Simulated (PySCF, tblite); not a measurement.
Isomers of C5H13NSi. Computed with GFN2-xTB (tblite): harmonic, unscaled wavenumbers at the GFN2-xTB geometry, gas phase. The method is semi-empirical: single wavenumbers can be off by several per cent or more. Modes of hydrogen on silicon can be 10 to 20 % off. One conformer each.

Electronic energies: PBE0/pcSseg-1 single points on the GFN2-xTB geometries (PySCF, gas phase).

| SMILES | electronic energy, lowest = 0 (kcal/mol) |
| --- | --- |
| CN[Si@H]1C[C@@H](C)C1 | 27.0 |
| C=CCCCN[SiH3] | 46.6 |
| C[C@@H]1CCN([SiH3])C1 | 27.9 |
| N[SiH]1CCCCC1 | 0.0 |
| C=C[Si@H](CC)NC | 31.4 |
| CC[C@@H]1CC[SiH2]N1 | 14.7 |

**Question.** How do GFN2-xTB zero-point energies change the relative energies?

**Answer.** 
| SMILES | ZPE (kcal/mol) | of it from modes above 1550 cm⁻¹ | electronic (kcal/mol) | with ZPE, lowest = 0 (kcal/mol) | lowest mode (cm⁻¹) | rings |
| --- | --- | --- | --- | --- | --- | --- |
| N[SiH]1CCCCC1 | 109.0 | 55.4 | 0.0 | 0.0 | 83 | 1 |
| CC[C@@H]1CC[SiH2]N1 | 107.2 | 53.9 | 14.7 | 12.9 | 77 | 1 |
| CN[Si@H]1C[C@@H](C)C1 | 107.6 | 55.2 | 27.0 | 25.7 | 47 | 1 |
| C[C@@H]1CCN([SiH3])C1 | 105.7 | 52.0 | 27.9 | 24.7 | 29 | 1 |
| C=C[Si@H](CC)NC | 105.7 | 57.7 | 31.4 | 28.2 | 30 | 0 |
| C=CCCCN[SiH3] | 103.7 | 55.5 | 46.6 | 41.3 | 39 | 0 |

The zero-point energies span 5.3 kcal/mol, from `C=CCCCN[SiH3]` to `N[SiH]1CCCCC1`. The lowest isomer stays, but the order above it changes.

**Question.** And how do the electronic energies of GFN2-xTB itself compare?

**Answer.** `N[SiH]1CCCCC1` 15.9; `CC[C@@H]1CC[SiH2]N1` 8.8; `CN[Si@H]1C[C@@H](C)C1` 32.6; `C[C@@H]1CCN([SiH3])C1` 0.0; `C=C[Si@H](CC)NC` 49.0; `C=CCCCN[SiH3]` 32.2 kcal/mol, lowest = 0. Against the energies above, taken from the same isomer `N[SiH]1CCCCC1`, the largest difference is 43.8 kcal/mol.

**Question.** What do entropy and thermal enthalpy add at 298.15 K and 1 bar (rigid rotor, harmonic oscillator, one conformer each)?

**Answer.** 
```csv
SMILES,point group,symmetry number,S (cal/(mol K)),H − H(0) (kcal/mol),ZPE + H − H(0) − TS (kcal/mol)
N[SiH]1CCCCC1,Cs,1,88.9,6.02,88.5
CC[C@@H]1CC[SiH2]N1,C1,1,90.9,6.17,86.2
CN[Si@H]1C[C@@H](C)C1,C1,1,95.6,6.67,85.8
C[C@@H]1CCN([SiH3])C1,C1,1,93.5,6.22,84.1
C=C[Si@H](CC)NC,C1,1,103.9,7.54,82.3
C=CCCCN[SiH3],C1,1,99.2,6.95,81.1
```

Wall times with 20 atoms in the input: PBE0/pcSseg-1 NMR shielding in PySCF (6 runs), 27 s to 1.8 min each. They ran on one thread of various Arm Neoverse and Intel Xeon processors. The hosts were shared with other jobs, which can slow a run.
